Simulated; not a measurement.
`C[CH](N)[GaH2]` + NH₃ → `CC(N)N` + `[GaH3]`  (substitution at a C–Ga bond)

Gas-phase electronic energies from the program, PBE0-D4/def2-TZVP geometries. CCSD(T)/CBS is the MP2 limit (def2-TZVPP, def2-QZVPP) plus CCSD(T) − MP2 in def2-TZVPP, frozen cores. This one scheme is used for every species. DFT in def2-TZVPP. For Ga outer-core shells are correlated without core-valence functions, which leaves a few kJ/mol of doubt a bond. Scalar relativity is left out up to krypton. Each species was taken in one conformer, which may not be the lowest. Close contacts that the SMILES don't draw, and that count in the energies: Ga···N 2.54 Å in `C[CH](N)[GaH2]`.

```csv
species,r2SCAN energy (Eh)
`C[CH](N)[GaH2]`,-2060.55913
NH₃,-56.54856
`CC(N)N`,-190.49300
`[GaH3]`,-1926.60542
```

Work out ΔE.

ΔE = (-190.49300) + (-1926.60542) − (-2060.55913) − (-56.54856) = 0.00927 Eh = +0.25 eV. CCSD(T)/CBS gives +0.28 eV.

Largest T1 diagnostic among the species: 0.014.

At CCSD(T), def2-SVP lies −0.28 eV from the extrapolated value and def2-TZVPP −0.08 eV. From r2SCAN to r2SCAN0 (25 % exact exchange), in def2-TZVPP and without D4, ΔE moves by −0.08 eV.

Wall times of runs on species here: PBE0-D4/def2-TZVP vibrational analysis (4 runs), 7.5 s to 3.5 min each. They ran on 2 threads of AMD EPYC 7R13 or Intel Xeon Platinum 8259CL (where recorded), plus one NVIDIA H100 GPU for one of the runs. Some shared hosts and GPUs; development build.
